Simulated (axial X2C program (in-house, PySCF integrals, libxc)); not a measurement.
## Photoelectron levels of NhCl by EOM-IP-CCSD

Computed with an axial X2C code built on PySCF integrals: two-component X2C with atomic mean-field Coulomb and Gaunt terms, Gaussian nuclei, basis Nh dyall-cv3z, Cl dyall-av3z with contracted cores.

R = 2.463 Å (0.960 times 2.566 Å, the PBE0 minimum at charge 0 for the lowest determinant).

Vertical ionisation energies of NhCl to the states of NhCl⁺:

| Ω of NhCl⁺ | vertical IE (eV) | above lowest (cm⁻¹) | ionised spinor | one-hole weight |
| --- | --- | --- | --- | --- |
| 1/2 | 10.100 | 0 | 58% Cl pσ, 17% Nh pσ, 8% Nh sσ | 0.95 |
| 3/2 | 10.377 | 2231 | 94% Cl pπ | 0.93 |
| 1/2 | 10.516 | 3357 | 86% Cl pπ | 0.93 |
| 1/2 | 16.536 | 51908 | 50% Nh sσ, 20% Cl pσ, 11% Nh dσ | 0.88 |
| 3/2 | 16.692 | 53172 | 79% Nh dπ, 19% Nh dδ | 0.93 |
| 1/2 | 16.698 | 53218 | 47% Nh dσ, 31% Nh dπ, 18% Nh sσ | 0.93 |

Q: What is the splitting of the first π pair in the table, and is it regular or inverted?

A: E(3/2) − E(1/2) = 2231 − 3357 = -1126 cm⁻¹ at EOM-IP-CCSD: inverted, Ω = 3/2 lower. Splittings at this level can be off by ten to twenty per cent.

This point took 31 s on 1 thread of Arm Neoverse N1, with other jobs on the host.

Reference electrons by ω block (each with its −ω partner): 1/2: 36, 3/2: 19, 5/2: 8, 7/2: 2. 20 electrons of NhCl correlated (inner shells frozen), 88 natural virtual spinors (a truncated set); levels can be off by some tenths of an eV. Roots sought by Ω: (1/2: 4, 3/2: 3, 5/2: 1); the list ends where they run out and leaves out roots under 60 % one-particle weight. The solver can skip a root, and states that need a further excitation, which the method places far too high, are missing though they may lie low or lowest. T1 of the reference 0.010 (Lee–Taylor). Number of frozen shells: Nh 6 s, 5 p, 3 d, 2 f; Cl 2 s, 1 p.
